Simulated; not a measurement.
## Cost against result

Saddle point of CH₆FNOSi, singlet (CH₅NOSi ([NH][C]([OH])[SiH3]) + HF → CH₅NOSi ([NH2][C]([O])[SiH3]) + HF; bonds formed: H1–F7, N5–H6; bonds broken: H1–O2, H6–F7), PBE0-D4/def2-TZVP structure:

```xyz
11
angstrom
H -0.7845 -0.9344 -1.6352
O -0.3954 -1.2235 -0.6969
C -0.0547 -0.1219 -0.1023
Si 0.6958 -0.3093 1.6404
N -0.2396 1.0047 -0.7135
H -0.7274 0.7775 -1.7913
F -1.1463 -0.0087 -2.6183
H 1.9304 -1.1179 1.5249
H -0.3033 -0.9791 2.5031
H 0.9986 1.0560 2.1365
H 0.0265 1.8566 -0.2471
```

Barriers are electronic and count from the start structure reached by relaxing down the imaginary mode.

Basis: as named in each row; cores frozen in the correlated methods. B3LYP uses VWN-RPA correlation. Extrapolation: Hartree–Fock as exp(−7.88 √X), correlation as X^−2.97.

Times are rough, for one single point on 8 threads of a shared host (Arm Neoverse V1).

The estimate by CCSD(T) at an estimated basis limit (MP2 extrapolated from triple and quadruple zeta, plus CCSD(T) − MP2 in triple zeta) is 0.222 eV.

```json
{"method": "HF", "basis": "STO-3G", "time (s)": "under 1", "barrier (eV)": "0.675", "method less estimate": "0.453"}
{"method": "PBE-D4", "basis": "STO-3G", "time (s)": "under 1", "barrier (eV)": "-0.671", "method less estimate": "-0.893"}
{"method": "SPW92", "basis": "def2-SVP", "time (s)": "under 1", "barrier (eV)": "-0.166", "method less estimate": "-0.388"}
{"method": "B3LYP-D4", "basis": "6-31G", "time (s)": "under 1", "barrier (eV)": "-0.088", "method less estimate": "-0.309"}
{"method": "PBE-D4", "basis": "def2-SVP", "time (s)": "under 1", "barrier (eV)": "0.010", "method less estimate": "-0.212"}
{"method": "PBE0-D4", "basis": "def2-SVP", "time (s)": "under 1", "barrier (eV)": "0.100", "method less estimate": "-0.121"}
{"method": "SPW92", "basis": "def2-TZVPP", "time (s)": "1", "barrier (eV)": "-0.129", "method less estimate": "-0.350"}
{"method": "PBE-D4", "basis": "def2-TZVPP", "time (s)": "1", "barrier (eV)": "0.047", "method less estimate": "-0.175"}
{"method": "BLYP-D4", "basis": "def2-TZVPP", "time (s)": "1", "barrier (eV)": "0.107", "method less estimate": "-0.115"}
{"method": "B3LYP-D4", "basis": "def2-TZVPP", "time (s)": "2", "barrier (eV)": "0.156", "method less estimate": "-0.065"}
{"method": "wB97M-V", "basis": "def2-SVP", "time (s)": "2", "barrier (eV)": "0.168", "method less estimate": "-0.054"}
{"method": "BHLYP-D4", "basis": "def2-TZVPP", "time (s)": "2", "barrier (eV)": "0.244", "method less estimate": "0.023"}
{"method": "PBE0-D4", "basis": "def2-TZVPP", "time (s)": "2", "barrier (eV)": "0.126", "method less estimate": "-0.095"}
{"method": "CAM-B3LYP-D4", "basis": "def2-TZVPP", "time (s)": "2", "barrier (eV)": "0.138", "method less estimate": "-0.084"}
{"method": "r2SCAN-D4", "basis": "def2-TZVPP", "time (s)": "3", "barrier (eV)": "0.079", "method less estimate": "-0.142"}
{"method": "r2SCAN0-D4", "basis": "def2-TZVPP", "time (s)": "3", "barrier (eV)": "0.145", "method less estimate": "-0.076"}
{"method": "CCSD(T)", "basis": "def2-SVP", "time (s)": "4", "barrier (eV)": "0.264", "method less estimate": "0.042"}
{"method": "B2PLYP", "basis": "def2-TZVPP", "time (s)": "4", "barrier (eV)": "0.179", "method less estimate": "-0.042"}
{"method": "PBE-QIDH", "basis": "def2-TZVPP", "time (s)": "4", "barrier (eV)": "0.179", "method less estimate": "-0.042"}
{"method": "wB97X-V", "basis": "def2-TZVPP", "time (s)": "5", "barrier (eV)": "0.170", "method less estimate": "-0.051"}
{"method": "RPA on PBE", "basis": "def2-TZVPP", "time (s)": "5", "barrier (eV)": "0.216", "method less estimate": "-0.006"}
{"method": "B97M-V", "basis": "def2-TZVPP", "time (s)": "5", "barrier (eV)": "0.221", "method less estimate": "-0.001"}
{"method": "wB97M-V", "basis": "def2-TZVPP", "time (s)": "6", "barrier (eV)": "0.196", "method less estimate": "-0.025"}
{"method": "MP2", "basis": "def2-QZVPP", "time (s)": "25", "barrier (eV)": "0.196", "method less estimate": "-0.026"}
{"method": "CCSD(T)", "basis": "def2-TZVPP", "time (s)": "110", "barrier (eV)": "0.236", "method less estimate": "0.015"}
```

All methods are single points on the PBE0-D4 structures; a negative value means that the method puts the saddle structure below the start.

The T1 diagnostic stays at or below 0.016.

Labels in which every atom is bracketed show which atoms are joined, not bond orders.
